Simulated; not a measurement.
A set of 12 reactions (ligand exchange), with CCSD(T)/CBS values in kJ/mol:

```tsv
reaction	ΔE
`C[SiH2][TeH]` + `OB(O)S` → `C[SiH2]SB(O)O` + H₂Te	-5.9
`[NH2][Al]([OH])[CH2][SiH3]` + `C[SiH2]N` → `C[SiH2]N[SiH3]` + `[CH3][Al]([NH2])[OH]`	-46.6
`C=C=C(F)N[SiH3]` + `[OH][Ga]([OH])[SH]` → `[OH][Ga]([SH])[O][SiH3]` + `C=C=C(N)F`	-49.2
`CBNCF` + `O[SiH2]F` → `CBO[SiH2]F` + `NCF`	-3.4
`[SiH3][Si]1(Cl)C=C1` + `C=C(F)S` → `C=C(F)S[SiH3]` + `Cl[SiH]1C=C1`	-51.5
`C[SiH](F)CN` + `BBO` → `BBO[SiH](C)F` + CH₃NH₂	-115.5
`FC[C]1=[C]([SiH3])[AlH]1` + `C[SiH](N)[AlH2]` → `C[SiH]([AlH2])N[SiH3]` + `FC[C]1=[CH][AlH]1`	-52.7
`B[SiH](F)I` + NH₃ → `B[SiH](N)F` + HI	36.3
`C[Si](F)(F)[O][AlH2]` + `C=CCO` → `C=CC[O][AlH2]` + `C[Si](O)(F)F`	29.4
`COC[SiH2]O` + `N=C=O` → `O=C=N[SiH2]O` + `COC`	-121.6
`F[SiH](Cl)[SiH2][SiH3]` + `N=C=O` → `O=C=N[SiH](F)Cl` + `[SiH3][SiH3]`	-103.9
`[CH3][AlH][SnH2][OH]` + `O[SiH3]` → `[OH][SnH2][O][SiH3]` + `[CH3][AlH2]`	-3.1
```

Isolated molecules relaxed with PBE0-D4/def2-TZVP; ΔE leaves out vibrations. CBS: MP2 limit from def2 TZ/QZ plus the TZ coupled-cluster correction, frozen cores. This one scheme is used for every species. Functionals use def2-TZVPP. B3LYP here is the variant with VWN-RPA as its local correlation; programs differ in this. Elements past krypton have def2 core potentials. For Ga, I, Sn, Te outer-core shells are correlated without core-valence functions, which leaves a few kJ/mol of doubt a bond. Scalar relativity is left out up to krypton. One conformer a species, not always the lowest. Close contacts that the SMILES don't draw, and that count in the energies: H···Al 2.00 Å in `C[SiH]([AlH2])N[SiH3]`; I···B 2.62 Å in `B[SiH](F)I`.

(1) Give the mean, mean absolute and largest difference (level minus CCSD(T)/CBS, kJ/mol) for: PBE-D4, r2SCAN-D4, B3LYP-D4, ωB97M-V, B2PLYP, PBE, r2SCAN, PBE0, HF/def2-TZVPP, CCSD/def2-TZVPP, HF/def2-QZVPP, MP2/def2-QZVPP, SCS-MP2/def2-QZVPP, HF/CBS(def2). (Estimate.)

The largest T1 diagnostic in the set is 0.018, for `N=C=O` (customary mark 0.02).

CCSD(T)/CBS is a level of theory with its own doubt, and the functionals carry their triple-zeta basis error, so these figures describe this set and don't rank the functionals.

Answers

(1) The calculation gave: 
| level | mean | mean absolute | largest |
| --- | --- | --- | --- |
| PBE-D4 | 9.7 | 10.7 | 23.5 |
| r2SCAN-D4 | 1.7 | 3.3 | 8.8 |
| B3LYP-D4 | -0.6 | 2.4 | -6.1 |
| ωB97M-V | -1.0 | 2.5 | -5.4 |
| B2PLYP | -2.5 | 3.2 | -8.7 |
| PBE | 9.3 | 10.2 | 21.4 |
| r2SCAN | 1.6 | 3.0 | 8.5 |
| PBE0 | 5.3 | 5.6 | 16.8 |
| HF/def2-TZVPP | -14.7 | 16.8 | -49.6 |
| CCSD/def2-TZVPP | -3.2 | 3.6 | -17.2 |
| HF/def2-QZVPP | -15.6 | 17.7 | -50.0 |
| MP2/def2-QZVPP | -1.4 | 3.2 | -9.0 |
| SCS-MP2/def2-QZVPP | -4.3 | 4.5 | -11.3 |
| HF/CBS(def2) | -15.7 | 17.8 | -50.0 |

Wall-clock times of runs on species here (2 to 15 atoms): PBE-D4/def2-TZVPP single point (47 runs), 0.3 to 5.5 s each on 2 to 4 threads, plus one NVIDIA H100 GPU for 2 of the runs; B3LYP-D4/def2-TZVPP single point (47 runs), 0.35 to 11 s each on 2 to 4 threads, plus one NVIDIA H100 GPU for 2 of the runs; B97M-V/def2-TZVPP single point (33 runs), 0.9 to 13 s each on 2 to 4 threads; MP2/def2-QZVPP single point (41 runs), 4.3 to 48 s each on 2 to 4 threads, plus one NVIDIA H100 GPU for 2 of the runs; PBE0-D4/def2-TZVP relaxation (47 runs), 1.4 s to 2.5 min each on 2 to 4 threads, plus one NVIDIA H100 GPU for 2 of the runs; PBE0-D4/def2-TZVP vibrational analysis (33 runs), 1.5 s to 4.7 min each on 2 to 4 threads. They ran on various AMD EPYC, Arm Neoverse and Intel Xeon processors (where recorded). Some hosts and some GPUs were shared, so the times are rough. The program was a development build.
